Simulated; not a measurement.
All-electron atom: Hs2.25+ in [Rn] 5f14 6d(up 2.5, down 2.5) 7s(up 0.5, down 0.25) (fractional occupations, a model configuration).

Method: scalar-relativistic Kohn-Sham, r2SCAN, spin-polarised, spherical densities, finite nucleus; meta-GGA in the generalised Kohn-Sham scheme; Fermi nuclear charge, rms radius 5.97 fm (estimated from 0.836 A^(1/3) + 0.57 fm); computed with a radial shooting solver on a logarithmic mesh with Libxc functionals.

Energy parts (hartree):
part                        energy
total                  -42529.2052
kinetic                 54626.8700
electron-nucleus      -111772.5605
Hartree                 15251.8459
exchange-correlation     -635.3606

Orbitals (lengths in bohr, moments of r in powers of bohr; r(90%) holds 90 % of the orbital's charge):
orbital  occ.  eigenvalue (hartree)      <r>   <1/r>  r(90%)       <r^4>
1s up       1             -6406.266  0.01051   170.6  0.0199   7.846e-08
1s down     1             -6406.266  0.01051   170.6  0.0199   7.846e-08
2s up       1             -1283.209  0.04407   40.33  0.0696   9.792e-06
2s down     1             -1283.208  0.04407   40.33  0.0696   9.792e-06
2p up       3             -988.7524  0.04358   29.85  0.0717  0.00001108
2p down     3             -988.7524  0.04358   29.85  0.0717  0.00001108
3s up       1             -341.4712   0.1146   14.51   0.169   0.0003462
3s down     1             -341.4711   0.1146   14.51   0.169   0.0003462
3p up       3             -262.2673   0.1231   11.66   0.185   0.0004874
3p down     3             -262.2672   0.1231   11.66   0.185   0.0004874
3d up       5             -210.2088   0.1133   10.55   0.175   0.0003899
3d down     5             -210.2087   0.1133   10.55   0.175   0.0003899
4s up       1             -96.22872   0.2448   6.350   0.350    0.006515
4s down     1             -96.22851   0.2448   6.350   0.350    0.006515
4p up       3             -70.50534   0.2716   5.277   0.391     0.01014
4p down     3             -70.50511   0.2716   5.277   0.391     0.01014
4d up       5             -50.58387   0.2806   4.731   0.413     0.01239
4d down     5             -50.58361   0.2806   4.731   0.413     0.01239
4f up       7             -31.54953   0.2679   4.375   0.408     0.01165
4f down     7             -31.54931   0.2679   4.375   0.408     0.01165
5s up       1             -24.49444   0.4891   2.971   0.688     0.09920
5s down     1             -24.49422   0.4891   2.971   0.688     0.09920
5p up       3             -16.10185   0.5609   2.469   0.794      0.1756
5p down     3             -16.10160   0.5609   2.469   0.794      0.1755
5d up       5              -8.97806   0.6370   2.101   0.919      0.3124
5d down     5              -8.97761   0.6370   2.102   0.919      0.3124
5f up       7              -2.41632   0.7999   1.631    1.22       1.002
5f down     7              -2.41574   0.7998   1.631    1.22       1.000
6s up       1              -4.71552    1.028   1.317    1.45       1.972
6s down     1              -4.71540    1.028   1.317    1.45       1.970
6p up       3              -2.57770    1.289   1.013    1.85       5.089
6p down     3              -2.57691    1.287   1.013    1.84       5.050
6d up     2.5              -0.93760    1.866  0.6832    2.79       25.93
6d down   2.5              -0.93103    1.860  0.6859    2.78       25.61
7s up     0.5              -0.95386    2.464  0.5161    3.51       65.70
7s down  0.25              -0.93948    2.466  0.5159    3.52       66.32

The highest occupied level is 6d down at -25.335 eV. The density falls to 0.001 e/bohr^3 at r = 3.89 bohr. Summed over all electrons, <r^2> = 59.27 bohr^2, which gives a Langevin (diamagnetic) susceptibility term of -46.9 x 10^-6 cm^3/mol. The electron density at the nucleus is 2.819e+07 e/bohr^3 (large components only). The spin density at the nucleus is 348.9 e/bohr^3 (1s 1.5, 2s 0.6, 3s 0.3, 4s 0.0, 5s 0.6, 6s 3.2, 7s 342.7). Spin moment in Bohr magnetons: 0.25.

The run behind this took 0.5 s on one thread (processor not recorded).
